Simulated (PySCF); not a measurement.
Isomers of C10H8O2, mass 160.052 u with the commonest isotopes. Method used: PBE0/pcSseg-1 in PySCF (dipole) on a GFN2-xTB geometry, gas phase. One conformer each, none proved a minimum here; rigid rotors.

Problem. Order these by rotational constant A, smallest first.
A. `[CH:1]#[C:2][c:3]1[cH:4][cH:5][cH:6][cH:7][c:8]1[C:9](=[O:10])[O:11][CH3:12]` with C7–C8–C9–O10 -19°, C8–C9–O11–C12 180°
B. `[CH3:1][O:2][C:3](=[O:4])[C:5]#[C:6][c:7]1[cH:8][cH:9][cH:10][cH:11][cH:12]1` with C1–O2–C3–O4 0° (methyl phenylpropiolate)
C. `[CH2:1]=[CH:2][c:3]1[cH:4][cH:5][cH:6][c:7]2[c:8]1[CH2:9][O:10][C:11]2=[O:12]` with C1–C2–C3–C4 17°
D. `[CH:1]#[C:2][c:3]1[cH:4][cH:5][cH:6][c:7]2[c:8]1[O:9][CH2:10][CH2:11][O:12]2` with C7–C8–O9–C10 -14°, C8–O9–C10–C11 45°, O9–C10–C11–O12 -63°, C10–C11–O12–C7 46°
E. `[CH:1]#[C:2][c:3]1[cH:4][cH:5][cH:6][c:7]([C:8](=[O:9])[O:10][CH3:11])[cH:12]1` with C6–C7–C8–O9 0°, C7–C8–O10–C11 180°

Solution. D (1459 MHz), A (1512 MHz), E (1731 MHz), C (1861 MHz), B (3454 MHz).

Problem. Order these by out-of-plane moment Σ m c² = (Ia + Ib − Ic)/2, largest first.
A. `[CH:1]#[C:2][c:3]1[cH:4][cH:5][cH:6][c:7]2[c:8]1[O:9][CH2:10][CH2:11][O:12]2` with C7–C8–O9–C10 -14°, C8–O9–C10–C11 45°, O9–C10–C11–O12 -63°, C10–C11–O12–C7 46°
B. `[CH:1]#[C:2][c:3]1[cH:4][cH:5][cH:6][cH:7][c:8]1[C:9](=[O:10])[O:11][CH3:12]` with C7–C8–C9–O10 -19°, C8–C9–O11–C12 180°
C. `[CH2:1]=[CH:2][c:3]1[cH:4][cH:5][cH:6][c:7]2[c:8]1[CH2:9][O:10][C:11]2=[O:12]` with C1–C2–C3–C4 17°
D. `[CH3:1][O:2][C:3](=[O:4])[C:5]#[C:6][c:7]1[cH:8][cH:9][cH:10][cH:11][cH:12]1` with C1–O2–C3–O4 0° (methyl phenylpropiolate)

Solution. B (8.25 u·Å²), A (7.80 u·Å²), C (2.77 u·Å²), D (1.59 u·Å²).

Problem. Order these by rotational constant C, largest first.
A. `[CH3:1][O:2][C:3](=[O:4])[C:5]#[C:6][c:7]1[cH:8][cH:9][cH:10][cH:11][cH:12]1` with C1–O2–C3–O4 0° (methyl phenylpropiolate)
B. `[CH:1]#[C:2][c:3]1[cH:4][cH:5][cH:6][c:7]([C:8](=[O:9])[O:10][CH3:11])[cH:12]1` with C6–C7–C8–O9 0°, C7–C8–O10–C11 180°
C. `[CH2:1]=[CH:2][c:3]1[cH:4][cH:5][cH:6][c:7]2[c:8]1[CH2:9][O:10][C:11]2=[O:12]` with C1–C2–C3–C4 17°
D. `[CH:1]#[C:2][c:3]1[cH:4][cH:5][cH:6][c:7]2[c:8]1[O:9][CH2:10][CH2:11][O:12]2` with C7–C8–O9–C10 -14°, C8–O9–C10–C11 45°, O9–C10–C11–O12 -63°, C10–C11–O12–C7 46°

Solution. D (587.8 MHz), C (534.3 MHz), B (441.3 MHz), A (313.3 MHz).

| SMILES | point group | Ia (u·Å²) | Ib (u·Å²) | Ic (u·Å²) | κ | μa (D) | μb (D) | μc (D) |
| --- | --- | --- | --- | --- | --- | --- | --- | --- |
| COC(=O)C#Cc1ccccc1 | Cs | 146.31 | 1470.17 | 1613.30 | -0.98 | 1.79 | 1.91 | 0.00 |
| C#Cc1cccc(C(=O)OC)c1 | Cs | 291.88 | 856.59 | 1145.30 | -0.77 | 0.72 | 1.13 | 0.00 |
| C#Cc1cccc2c1OCCO2 | C1 | 346.27 | 529.16 | 859.83 | -0.16 | 1.70 | 0.78 | 0.01 |
| C=Cc1cccc2c1COC2=O | C1 | 271.55 | 679.87 | 945.88 | -0.68 | 5.43 | 0.06 | 0.11 |
| C#Cc1ccccc1C(=O)OC | C1 | 334.24 | 611.11 | 928.86 | -0.42 | 0.44 | 1.46 | 0.63 |

Cost: 5 timed runs behind this (PBE0/pcSseg-1 NMR shielding; inputs of 20 atoms) needed 46 s to 3.1 min of wall time each (median 62 s), on one thread of Arm Neoverse V1 (where recorded). Some hosts were shared, so the times are rough.
